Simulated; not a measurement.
`[F][SbH][SH]` + CH₃OH → `C[O][SbH][F]` + H₂S at 298.15 K and 1 bar (ligand exchange at the Sb–S bond).

Calculated with an electronic-structure code (gas phase, PBE0-D4/def2-TZVP geometries, no zero-point term in ΔE). CCSD(T)/CBS adds triple-zeta CCSD(T) − MP2 to the extrapolated MP2 energy (def2 sets, frozen cores). This one scheme is used for every species. def2 core potentials past Kr. For Sb outer-core shells are correlated without core-valence functions, which leaves a few kJ/mol of doubt a bond. One conformer a species, not always the lowest.

```json
{"species": "`[F][SbH][SH]`", "CCSD(T)/CBS energy (Eh)": "-738.82400", "H − E (kJ/mol)": "63.2", "S (J/(mol·K))": "312.1"}
{"species": "CH₃OH", "CCSD(T)/CBS energy (Eh)": "-115.61712", "H − E (kJ/mol)": "146.3", "S (J/(mol·K))": "238.2"}
{"species": "`C[O][SbH][F]`", "CCSD(T)/CBS energy (Eh)": "-455.46005", "H − E (kJ/mol)": "151.1", "S (J/(mol·K))": "335.2"}
{"species": "H₂S", "CCSD(T)/CBS energy (Eh)": "-398.97279", "H − E (kJ/mol)": "49.9", "S (J/(mol·K))": "205.7"}
```

H − E and S are ideal-gas, rigid-rotor, harmonic terms from PBE0-D4/def2-TZVP, for one conformer and one mirror image of each species. 1 Eh = 2625.50 kJ/mol, R = 8.31446 J/(mol·K).

Question: By hand: ΔE, ΔH, ΔS and ΔG.

Answer: ΔE = (-455.46005) + (-398.97279) − (-738.82400) − (-115.61712) = 0.00828 Eh = 21.7 kJ/mol. Δ(H − E) = 151.1 + 49.9 − 63.2 − 146.3 = -8.5, so ΔH = 13.2 kJ/mol. ΔS = 335.2 + 205.7 − 312.1 − 238.2 = -9.4 J/(mol·K). ΔG = 13.2 − 298.15 × (-9.4)/1000 = 16.0 kJ/mol.

Question: By hand: the equilibrium constant, and the temperature at which ΔG would vanish if ΔH and ΔS stayed fixed.

Answer: log₁₀ K = −ΔG/(RT ln 10) = -2.8. ΔH and −TΔS have one sign here, so there is no such temperature.

The number of gas molecules stays the same, so ΔS is small and ΔH decides. A doubt of 5 kJ/mol in ΔE shifts log₁₀ K by 0.9 here. Other conformers and mirror images would add mixing entropy, several J/(mol·K) or more a flexible species. These are equilibria of isolated gas molecules and say nothing of rates. Largest T1 diagnostic: 0.015 (customary marks: 0.02 for closed shells, 0.045 for open ones).

ΔS is within the doubt of such terms, so its sign, and with it that verdict, could turn.

Wall-clock times of runs on species here (3 to 8 atoms): PBE0-D4/def2-TZVP relaxation (4 runs), 0.6 to 45 s each; PBE0-D4/def2-TZVP vibrational analysis (4 runs), 2.9 s to 1.7 min each. They ran on 2 threads of Arm Neoverse V2 (where recorded). Some hosts were shared, and the program was a development build.
